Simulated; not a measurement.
C₂₄H₆₆O₂₀Sn₁₂²⁺ (started as a model of: [(RSn)12O14(OH)6]2+, R = Et), relaxed as a singlet with RKS r2SCAN-D4/def2-SVP, starting from the GFN1-xTB geometry. Force threshold 0.03 eV/Å.

In the def2 sets Sn takes a core potential; there is no spin–orbit coupling. Single mean-field runs in def2-SVP are fitted with def2-universal-jkfit.

Start:

```xyz
122

Sn    3.017   -1.401   -0.183
Sn    1.258   -1.195   -2.835
Sn    0.450   -3.236   -0.541
Sn   -0.593    1.354   -2.738
Sn   -1.967   -2.103    1.128
Sn    2.371    1.000    1.757
Sn    0.594   -1.354    2.737
Sn    1.970    2.101   -1.128
Sn   -2.370   -0.999   -1.758
Sn   -3.016    1.402    0.181
Sn   -1.255    1.196    2.835
Sn   -0.448    3.238    0.540
O     1.042   -1.255   -0.779
O     2.416   -1.107    1.844
O     3.138    0.721   -0.184
O     1.465    0.917   -2.712
O    -0.808   -0.723   -3.043
O    -0.020   -2.850    1.492
O    -1.569   -2.660   -0.870
O     0.023    2.850   -1.492
O    -2.415    1.107   -1.845
O    -1.464   -0.916    2.710
O    -3.135   -0.722    0.184
O     0.810    0.724    3.043
O     1.571    2.659    0.869
O    -1.040    1.258    0.779
O     3.312   -1.584   -2.306
O     2.521   -3.507    0.094
O     0.693   -3.295   -2.713
O    -3.310    1.583    2.306
O    -2.520    3.508   -0.097
O    -0.694    3.297    2.712
C     5.081   -1.704    0.275
C     5.569   -2.925   -0.432
C     1.687   -1.267   -4.924
C     2.279   -2.599   -5.247
C     0.041   -5.334   -0.473
C     0.584   -5.891    0.801
C    -1.015    2.152   -4.658
C    -2.289    1.525   -5.130
C    -3.262   -3.566    1.957
C    -3.364   -3.290    3.424
C     4.035    1.715    2.864
C     4.397    3.056    2.307
C     1.014   -2.152    4.657
C     2.282   -1.517    5.134
C     3.263    3.565   -1.959
C     3.359    3.292   -3.427
C    -4.034   -1.714   -2.864
C    -4.394   -3.055   -2.307
C    -5.081    1.706   -0.273
C    -5.566    2.924    0.443
C    -1.687    1.270    4.924
C    -2.289    2.599    5.241
C    -0.038    5.337    0.473
C    -0.573    5.891   -0.806
H     4.102   -1.590   -2.831
H     2.442   -3.566    1.042
H    -0.192   -3.347   -3.061
H    -4.102    1.506    2.822
H    -2.445    3.567   -1.045
H     0.187    3.359    3.068
H     5.541   -0.784   -0.050
H     5.080   -1.788    1.351
H     6.609   -3.106   -0.152
H     4.976   -3.793   -0.155
H     5.514   -2.797   -1.511
H     0.729   -1.083   -5.384
H     2.358   -0.434   -5.060
H     2.517   -2.632   -6.313
H     3.191   -2.765   -4.679
H     1.578   -3.397   -5.017
H    -1.034   -5.371   -0.554
H     0.518   -5.711   -1.364
H     0.349   -6.957    0.853
H     1.663   -5.770    0.842
H     0.141   -5.393    1.661
H    -1.078    3.218   -4.508
H    -0.151    1.889   -5.249
H    -2.529    1.904   -6.126
H    -2.186    0.443   -5.183
H    -3.108    1.766   -4.456
H    -4.188   -3.440    1.418
H    -2.792   -4.507    1.716
H    -4.034   -4.023    3.881
H    -2.388   -3.365    3.897
H    -3.760   -2.293    3.601
H     3.696    1.740    3.888
H     4.792    0.958    2.722
H     5.265    3.446    2.844
H     4.645    2.979    1.251
H     3.570    3.753    2.421
H     0.146   -1.896    5.246
H     1.085   -3.218    4.508
H     2.522   -1.895    6.131
H     3.105   -1.750    4.463
H     2.170   -0.436    5.190
H     2.796    4.506   -1.713
H     4.191    3.436   -1.424
H     4.029    4.024   -3.884
H     3.751    2.294   -3.608
H     2.380    3.372   -3.895
H    -4.791   -0.958   -2.719
H    -3.697   -1.738   -3.889
H    -5.262   -3.447   -2.843
H    -3.567   -3.751   -2.421
H    -4.641   -2.978   -1.251
H    -5.083    1.796   -1.347
H    -5.541    0.784    0.048
H    -6.609    3.103    0.171
H    -5.504    2.792    1.520
H    -4.977    3.794    0.166
H    -2.354    0.433    5.061
H    -0.729    1.091    5.387
H    -2.536    2.632    6.305
H    -1.589    3.399    5.016
H    -3.197    2.760    4.665
H    -0.520    5.716    1.360
H     1.037    5.374    0.561
H    -0.339    6.957   -0.859
H    -0.124    5.392   -1.662
H    -1.652    5.768   -0.852
```

```
         step   energy (eV)  largest force component (eV/Å)  SCF passes
            1  -136836.9589                           2.609          23
            2  -136840.1118                           1.575          27
            3  -136841.7660                           0.494          22
            4  -136842.0174                           0.764          21
            5  -136842.1986                           0.126          21
            6  -136842.2599                           0.084          21
            7  -136842.2739                           0.104          21
 8 (rejected)  -136842.2611                           0.768          20
            9  -136842.2855                           0.017          21
10 (rejected)  -136842.2847                           0.431          20
           11  -136842.2897                           0.133          21
           12  -136842.2937                           0.032          21
           13  -136842.2970                           0.118          21
           14  -136842.2997                           0.160          21
           15  -136842.3040                           0.095          22
           16  -136842.3118                           0.120          20
           17  -136842.3141                           0.184          19
           18  -136842.3207                           0.103          23
           19  -136842.3254                           0.007          22
           20  -136842.3303                           0.051          20
21 (rejected)  -136842.3290                           0.194          20
           22  -136842.3345                           0.051          21
           23  -136842.3363                           0.103          21
           24  -136842.3375                           0.114          22
           25  -136842.3390                           0.063          22
           26  -136842.3402                           0.026          21
           27  -136842.3406                           0.039          21
           28  -136842.3410                           0.018          16
```

Force components are those of the run's own axes.

End:

```xyz
122

Sn    3.151   -1.461   -0.110
Sn    1.316   -1.262   -2.955
Sn    0.407   -3.417   -0.502
Sn   -0.620    1.451   -2.834
Sn   -2.136   -2.117    1.217
Sn    2.404    1.112    1.876
Sn    0.620   -1.450    2.834
Sn    2.136    2.118   -1.217
Sn   -2.404   -1.112   -1.876
Sn   -3.152    1.461    0.110
Sn   -1.317    1.262    2.955
Sn   -0.407    3.418    0.502
O     1.189   -1.501   -0.869
O     2.361   -1.000    1.814
O     3.079    0.673   -0.092
O     1.404    0.850   -2.679
O    -0.730   -0.666   -2.993
O    -0.138   -2.785    1.460
O    -1.560   -2.629   -0.753
O     0.137    2.785   -1.460
O    -2.362    1.000   -1.814
O    -1.405   -0.850    2.679
O    -3.080   -0.673    0.092
O     0.729    0.666    2.993
O     1.559    2.630    0.753
O    -1.190    1.501    0.868
O     3.349   -1.483   -2.259
O     2.479   -3.497    0.081
O     0.750   -3.316   -2.624
O    -3.350    1.483    2.259
O    -2.479    3.497   -0.084
O    -0.752    3.316    2.624
C     5.224   -1.770    0.383
C     5.887   -2.899   -0.394
C     1.733   -1.389   -5.063
C     2.573   -2.597   -5.454
C    -0.016   -5.523   -0.362
C     0.068   -6.069    1.058
C    -1.123    2.311   -4.731
C    -2.305    1.590   -5.370
C    -3.451   -3.539    2.138
C    -2.987   -3.895    3.546
C     4.046    1.914    2.997
C     4.871    2.879    2.153
C     1.122   -2.311    4.732
C     2.303   -1.589    5.370
C     3.450    3.539   -2.138
C     2.988    3.893   -3.547
C    -4.047   -1.914   -2.997
C    -4.872   -2.878   -2.152
C    -5.225    1.769   -0.382
C    -5.887    2.901    0.392
C    -1.733    1.390    5.063
C    -2.577    2.595    5.453
C     0.015    5.523    0.364
C    -0.058    6.068   -1.057
H     4.143   -1.240   -2.755
H     2.978   -4.262    0.397
H     0.475   -3.962   -3.288
H    -4.143    1.239    2.754
H    -2.981    4.264   -0.388
H    -0.473    3.961    3.288
H     5.711   -0.798    0.202
H     5.239   -1.947    1.471
H     6.947   -2.998   -0.109
H     5.408   -3.872   -0.204
H     5.854   -2.731   -1.482
H     0.749   -1.385   -5.559
H     2.231   -0.438   -5.314
H     2.780   -2.595   -6.536
H     3.543   -2.614   -4.934
H     2.067   -3.548   -5.223
H    -1.021   -5.653   -0.798
H     0.702   -6.016   -1.039
H    -0.139   -7.151    1.071
H     1.068   -5.924    1.499
H    -0.654   -5.581    1.730
H    -1.328    3.377   -4.543
H    -0.209    2.252   -5.344
H    -2.546    2.041   -6.346
H    -2.089    0.524   -5.544
H    -3.209    1.655   -4.745
H    -4.457   -3.091    2.124
H    -3.470   -4.412    1.465
H    -3.670   -4.632    3.998
H    -1.979   -4.341    3.546
H    -2.964   -3.014    4.205
H     3.610    2.395    3.887
H     4.632    1.047    3.343
H     5.712    3.279    2.741
H     5.296    2.385    1.264
H     4.271    3.736    1.809
H     0.208   -2.252    5.344
H     1.328   -3.376    4.544
H     2.544   -2.040    6.346
H     3.208   -1.653    4.745
H     2.087   -0.523    5.544
H     3.468    4.413   -1.466
H     4.457    3.092   -2.122
H     3.672    4.630   -3.999
H     2.968    3.011   -4.205
H     1.980    4.338   -3.549
H    -4.632   -1.047   -3.344
H    -3.611   -2.396   -3.886
H    -5.712   -3.279   -2.741
H    -4.272   -3.735   -1.808
H    -5.297   -2.384   -1.265
H    -5.241    1.944   -1.471
H    -5.712    0.798   -0.198
H    -6.948    2.998    0.109
H    -5.852    2.736    1.480
H    -5.410    3.874    0.197
H    -2.226    0.437    5.315
H    -0.748    1.390    5.558
H    -2.782    2.594    6.536
H    -2.076    3.547    5.219
H    -3.549    2.607    4.935
H    -0.709    6.016    1.034
H     1.016    5.654    0.808
H     0.148    7.151   -1.070
H     0.672    5.581   -1.723
H    -1.054    5.921   -1.507
```

By distances, no bond broke or formed. The bond that changes most is Sn1–O13, from 2.07 to 2.10 Å (atoms count from 1).

The force fell under the threshold at step 9, but the optimiser went on and released 0.055 eV more. No frequencies were taken in this run, so the end may be a saddle point.

Hardware: 11 threads of AMD EPYC 7R13 on a shared host and a whole NVIDIA H100 80GB HBM3. Wall time 4.8 min, peak host memory 2.2 GiB.
